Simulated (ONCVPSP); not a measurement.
# mercury (Hg): ONCV pseudisation with PBEsol, scalar-relativistic reference atom.

The input file (ONCVPSP 4.0.1):

```
# ATOM AND REFERENCE CONFIGURATION
# atsym  z   nc   nv     iexc    psfile
  Hg 80.00    9    5  -116133      upf
#
#   n    l    f
    1    0    2.00
    2    0    2.00
    2    1    6.00
    3    0    2.00
    3    1    6.00
    3    2   10.00
    4    0    2.00
    4    1    6.00
    4    2   10.00
    4    3   14.00
    5    0    2.00
    5    1    6.00
    5    2   10.00
    6    0    2.00
#
# PSEUDOPOTENTIAL AND OPTIMIZATION
# lmax
    3
#
#   l,   rc,      ep,       ncon, nbas, qcut
    0    1.30    0.00    4    7   10.30
    1    1.10    0.00    4    8    7.90
    2    1.45    0.00    4    9    6.80
    3    0.55    0.00    4    9   29.40
#
# LOCAL POTENTIAL
# lloc, lpopt,  rc(5),   dvloc0
    4    5    0.40    0.00
#
# VANDERBILT-KLEINMAN-BYLANDER PROJECTORs
# l, nproj, debl
    0    2    1.90
    1    2    3.20
    2    2    0.60
    3    2    4.00
#
# MODEL CORE CHARGE
# icmod, fcfact, rcfact
    3    2.25    1.35
#
# LOG DERIVATIVE ANALYSIS
# epsh1, epsh2, depsh
   -6.00    5.00    0.04
#
# OUTPUT GRID
# rlmax, drl
    6.00    0.01
#
# TEST CONFIGURATIONS
# ncnf
    4
# nvcnf
#   n    l    f
    5
    4    3   14.00
    5    0    2.00
    5    1    6.00
    5    2   10.00
    6    0    1.00
#
    5
    4    3   14.00
    5    0    2.00
    5    1    6.00
    5    2   10.00
    6    0    0.00
#
    5
    4    3   14.00
    5    0    2.00
    5    1    6.00
    5    2    9.00
    6    0    0.00
#
    5
    4    3   14.00
    5    0    2.00
    5    1    6.00
    5    2   10.00
    6    0    1.50
#
```

Command:

```bash
oncvpsp.x < Hg.dat > Hg.out
```

Resulting log (shortened: citation, most of the input echo, consistency checks and plot data are left out):

```
ONCVPSP  (Optimized Norm-Conservinng Vanderbilt PSeudopotential)
scalar-relativistic version 4.0.1

#   n    l    f        energy (Ha)
    1    0    2.00    -3.0560417E+03
    2    0    2.00    -5.4163491E+02
    2    1    6.00    -4.6704189E+02
    3    0    2.00    -1.2852441E+02
    3    1    6.00    -1.0697909E+02
    3    2   10.00    -8.4323937E+01
    4    0    2.00    -2.8245818E+01
    4    1    6.00    -2.1183094E+01
    4    2   10.00    -1.2810546E+01
    4    3   14.00    -3.5264086E+00
    5    0    2.00    -4.3455223E+00
    5    1    6.00    -2.4450492E+00
    5    2   10.00    -3.6307045E-01
    6    0    2.00    -2.5234442E-01

Reference configufation results
  iterations    27
  all-electron total energy (Ha)   -1.96173471D+04

Begin loop to  construct optimized pseudo wave functions
and semi-local pseudopoentials for all angular momenta

Calculating optimized projector #   1

 for l=   0

    Fraction of norm inside rc  0.906094
    Optimizing pswf for qcut=  10.31 a_B^-1,  ecut=  53.16 Ha
    Residual kinetic energy error=  1.23D-06 Ha
 ERROR pspot:  first pseudo wave function has node,          program will stop
 ERROR pspot: try changing psp parameters for this l
```

The run stopped because the optimised pseudo-wave of the first projector has a node, so the radial equation cannot be inverted for a potential.

The run took about 0.16 s on one core of a shared server CPU.
